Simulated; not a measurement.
Reaction (ligand exchange at a B–N bond): `BN=CC` + H₂Se → `B[SeH]` + `CC=N`

Calculated with an electronic-structure code (gas phase, PBE0-D4/def2-TZVP geometries, no zero-point term in ΔE). CCSD(T)/CBS is the MP2 limit (def2-TZVPP, def2-QZVPP) plus CCSD(T) − MP2 in def2-TZVPP, frozen cores. Functionals use def2-TZVPP. For Se outer-core shells are correlated without core-valence functions, which leaves a few kJ/mol of doubt a bond. Scalar relativity is left out up to krypton. One conformer a species, not always the lowest.

CCSD(T)/CBS gives +0.25 eV.

(1) Another level gave +0.45 eV. Which?
A. r2SCANh-D4/def2-TZVPP
B. SCS-MP2/def2-TZVPP
C. RPA@PBE/def2-TZVPP
D. CAM-B3LYP/def2-TZVPP

Largest T1 diagnostic among the species: 0.015.

Results:

(1) D. CAM-B3LYP 0.45, r2SCANh-D4 0.38, SCS-MP2/def2-TZVPP 0.24, RPA@PBE/def2-TZVPP 0.17 eV.

Leaving LDA and LC-ωPBE aside and taking each functional with its dispersion term where it has one, the values, not all of them listed here, spread over 0.20 eV, from PBE-QIDH to BLYP-D4. LDA lies +0.17 eV from PBE without D4. From BLYP to BHLYP (50 % exact exchange), in def2-TZVPP and without D4, ΔE moves by −0.10 eV. At CCSD(T), def2-SVP lies +0.17 eV from the extrapolated value and def2-TZVPP −0.00 eV.

CCSD(T)/CBS has its own doubt, a few kJ/mol and more with outer-core shells, so smaller differences from it don't rank the levels.

Wall-clock times of runs on species here (3 to 10 atoms): CCSD(T)/def2-SVP single point (4 runs), 0.51 to 2.5 s each; CCSD(T)/def2-QZVPP single point (2 runs), 7.5 s to 3.2 min each. They ran on 2 threads of AMD EPYC 7R13 or Arm Neoverse V2 (where recorded). Some hosts were shared, so the times are rough. The program was a development build.
